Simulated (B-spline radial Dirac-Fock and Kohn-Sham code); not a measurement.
Method: Dirac-Fock energy differences between relaxed states, corrected for Breit and QED terms. Computed with an atomic code on a B-spline grid. Free neutral atoms up to Cf, the lines Kα1, Kβ1, Lα1, Lβ1, Lβ2, Lγ1, Lℓ and Mα1 where both subshells are closed (so no Lα of most 3d metals and no Mα of most lanthanides); Na, Y were not searched.

Question: Sr Lβ1 is computed at 1873.8 eV. Which of the searched lines of other elements lie within 51 eV and could overlap it in an energy-dispersive spectrum?

Answer: Nb Lℓ at 1900.1 eV (+26); Re Mα1 at 1844.9 eV (-29); Os Mα1 at 1913.1 eV (+39).

Question: V Kβ1 is computed at 5425.9 eV. Which of the searched lines of other elements lie within 73 eV and could overlap it in an energy-dispersive spectrum?

Answer: Pm Lα1 at 5431.2 eV (+5); Cr Kα1 at 5413.8 eV (-12); La Lβ2 at 5384.6 eV (-41); Pr Lβ1 at 5489.9 eV (+64); Gd Lℓ at 5356.6 eV (-69).

Question: In Kα1 is computed at 24208.0 eV. Which of the searched lines of other elements lie within 185 eV and could overlap it in an energy-dispersive spectrum?

Answer: Cf Lγ1 at 24111.9 eV (-96).
